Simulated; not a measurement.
The same redistribution along the group B, Ga, In.

Gas-phase electronic energies from the program, PBE0-D4/def2-TZVP geometries. CBS: MP2 limit from def2 TZ/QZ plus the TZ coupled-cluster correction, frozen cores. def2 core potentials past Kr. For Ga, In, Y outer-core shells are correlated without core-valence functions, which leaves a few kJ/mol of doubt a bond. Scalar relativity is left out up to krypton. One conformer a species, not always the lowest.

Task: Order these by ΔE at CCSD(T)/CBS, lowest first. (An estimate is asked.)
A. `[CH3][Ga]([CH3])[NH2]` + `C[O][Y]([O]C)[O]C` → `C[O][Ga]([CH3])[NH2]` + `C[O][Y]([CH3])[O]C`
B. `CB(C)N` + `C[O][Y]([O]C)[O]C` → `COB(C)N` + `C[O][Y]([CH3])[O]C`
C. `[CH3][In]([CH3])[NH2]` + `C[O][Y]([O]C)[O]C` → `C[O][In]([CH3])[NH2]` + `C[O][Y]([CH3])[O]C`

Result: B (+84.5 kJ/mol), A (+130.7 kJ/mol), C (+146.6 kJ/mol).

Largest T1 diagnostic: 0.015, for `C[O][In]([CH3])[NH2]`.

Wall times of runs on species here: PBE0-D4/def2-TZVP vibrational analysis (6 runs), 2.6 to 3.2 min each. They ran on 2 to 4 threads of AMD EPYC 7R13 or Arm Neoverse V2 (where recorded), plus one NVIDIA H100 GPU for 3 of the runs. Some shared hosts and GPUs; development build.
